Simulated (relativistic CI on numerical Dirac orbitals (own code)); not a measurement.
**Ions with 32 electrons, Hf40+ to Pa59+**

Computed by Dirac-Coulomb-Breit CI, separate exchange-only KLI orbitals for each configuration, QED by a radiative potential, unscaled Slater integrals (own radial code, finite nucleus).

Configuration list (outside the closed core [Ar] 3d10): 4s²4p², 4s4p³, 4p⁴, 4s²4p4d, 4s4p²4d, 4s²4p4f, 4s²4d², 4s4d³. Double excitations out of closed p, d and f shells are left out; levels of such configurations are missing from the list, as are those of other unlisted configurations, and high levels can miss mixing partners.

Energies above each ion's lowest level, in eV. Levels are followed by their leading LS label, which can pass from one level to another where the coupling changes.

```tsv
Ion	4s²4p² ³P0	4s²4p² ³P1	4s²4p² ¹D2	4s²4p² ³P2	4s4p³ ³P°2
Hf40+	0	78.181	82.433	163.82	170.48
Ta41+	0	84.495	88.835	176.6	179.34
W42+	0	91.2	95.627	190.17	188.61
Re43+	0	98.315	102.83	204.56	198.32
Os44+	0	105.86	110.46	219.8	208.47
Ir45+	0	113.85	118.54	235.94	219.11
Pt46+	0	122.32	127.09	253.03	230.24
Au47+	0	131.28	136.13	271.1	241.89
Hg48+	0	140.75	145.69	290.21	254.08
Tl49+	0	150.77	155.8	310.4	266.85
Pb50+	0	161.36	166.47	331.73	280.21
Bi51+	0	172.54	177.73	354.24	294.2
At53+	0	196.81	202.16	403.08	324.17
Rn54+	0	209.95	215.38	429.51	340.16
Fr55+	0	223.81	229.32	457.38	356.95
Ra56+	0	238.42	244.01	486.76	374.51
Ac57+	0	253.83	259.49	517.71	392.93
Th58+	0	270.05	275.78	550.3	412.13
Pa59+	0	287.15	292.95	584.65	432.33
```

The lowest level keeps the configuration 4s²4p² and J = 0 throughout.

Between Z = 88 and 91 the energy of 4s²4p² ³P1 follows a local power law Z^5.5. For orientation: electrostatic splittings inside a shell grow about linearly with the screened charge, excitations that change n as its square, and fine structure as its fourth power; written in Z itself the exponents are larger, since the screened charge grows faster in proportion.

Run times: 19 timed runs behind this took 0.5 to 0.61 s of wall time each (median 0.52 s), on one thread of AMD EPYC 7R43 (Zen 3). The hosts were shared, so the times are rough.
